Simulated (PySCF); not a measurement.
Compound: 5-methyl-1-hexyne, C7H12.
SMILES with atom numbers: `[CH:1]#[C:2][CH2:3][CH2:4][CH:5]([CH3:6])[CH3:7]` (hydrogens: H8 on C1; H9, H10 on C3; H11, H12 on C4; H13 on C5; H14, H15, H16 on C6; H17, H18, H19 on C7)

Geometry (GFN2-xTB, Å), atoms numbered from 1 in this order:
```
atom  x, y, z in Å
C1     3.0577   -0.5038    0.6924
C2     2.2872    0.3923    0.5050
C3     1.3440    1.4644    0.2614
C4     0.2095    1.0225   -0.6706
C5    -0.6063   -0.1607   -0.1390
C6    -1.5873   -0.6277   -1.2129
C7    -1.3644    0.1991    1.1372
H8     3.7360   -1.2861    0.8598
H9     0.9383    1.8068    1.2168
H10    1.8785    2.3030   -0.1963
H11    0.6436    0.7413   -1.6332
H12   -0.4559    1.8731   -0.8396
H13    0.0865   -0.9797    0.0846
H14   -2.2890    0.1680   -1.4566
H15   -1.0592   -0.9104   -2.1209
H16   -2.1531   -1.4891   -0.8656
H17   -1.9819    1.0816    0.9785
H18   -0.6803    0.3943    1.9589
H19   -2.0138   -0.6219    1.4329
```

Computed, not measured: PySCF 2.14.0, density-fitted response routines, TDDFT CAM-B3LYP/def2-SVPD, vertical, gas phase, core orbitals frozen in the response.

Ground-to-excited transition dipoles (e·a0, same axes as the geometry; the sign carries no meaning), for the states with f of 0.002 or more among the lowest 8:

```csv
state,E (eV),μx,μy,μz
S2,6.920,-0.100,-0.029,-0.053
S4,7.548,0.357,0.164,-0.157
S5,7.595,0.250,0.069,0.449
S6,8.345,0.005,-0.444,0.087
S7,8.412,0.204,-0.204,-0.160
S8,8.678,-0.014,0.283,-0.046
```

Problem. What oscillator strength does each state have?

Solution. f = (2/3) ΔE |μ|² with ΔE in hartree (27.2114 eV).

```csv
state,|μ|² (au),|μ| (D),f
S2,0.014,0.30,0.002
S4,0.178,1.07,0.033
S5,0.268,1.32,0.050
S6,0.205,1.15,0.042
S7,0.109,0.84,0.022
S8,0.082,0.73,0.018
```

Problem. Which bond between heavy atoms lies closest to the direction of the S5 transition dipole?

Solution. C5–C6, at 16° from it; next C3–C4 at 23°.

Problem. What angle do the transition dipoles of S4 and S6 make?

Solution. |cos θ| = |μa·μb| / (|μa| |μb|) = 0.44, so θ ≈ 64° (taken between 0 and 90°, since the signs are arbitrary).

Problem. How is the summed strength of these states shared among x, y and z?

Solution. (2/3) Σ ΔE μα² gives 0.045 for x, 0.072 for y and 0.050 for z, 0.167 in all.

Problem. What peak molar absorption coefficient would the strongest computed level give as a lone Gaussian band 0.5 eV wide at half height?

Solution. ε(max) = 2.175×10⁸ f / FWHM, with the width in cm⁻¹. S5: 2.175×10⁸ × 0.0499 / 4033 ≈ 2700 L mol⁻¹ cm⁻¹.

Hardware: Arm Neoverse V1, one thread, on a shared host. Cost: 51 s wall.

One conformer stands for the species.
